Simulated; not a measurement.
Someone proposes this structure and relaxes it. SnI4, start shape: square planar.

```xyz
5

Sn     0.0000     0.0000     0.0000
I      2.7907     0.0000     0.0000
I      0.0000     2.7907     0.0000
I     -2.7907     0.0000     0.0000
I      0.0000    -2.7907     0.0000
```
Charge 0, spin multiplicity 1.

The numbers are results of B3LYP (VWN5)-D3(BJ)/def2-TZVP with def2 ECPs, restricted, not measurements.

After 3 energy evaluations the energy has fallen by 0.16 kcal/mol and the intended bonds are there, in a shape that is square planar. The end point (D4h): first-order saddle, 41i cm⁻¹. The lowest imaginary mode moves mainly I2, I3, I4, I5. The symmetry of the start probably held the run here.
Pushed off the saddle, the structure relaxes by a further 36.9 kcal/mol and now the bonds are those of the previous point, in a shape that is tetrahedral (now against before: I–Sn 2.69 against 2.77 Å; sorted bond angles differing by up to 71°). The end point (Td): minimum.

Final distances Sn1–I2 2.693 Å, Sn1–I3 2.693 Å, Sn1–I4 2.693 Å, Sn1–I5 2.693 Å; angles at Sn1 109, 109, 109, 109, 109, 109°.

Bonds are judged by distance (1.2 times the sum of covalent radii, 1.32 for bridging hydrogen, 1.5 where pieces are held stiffly; atoms across a flat four-ring of two O, N, S or halogen bridges, and doubly bridged s-block atoms, are not joined).
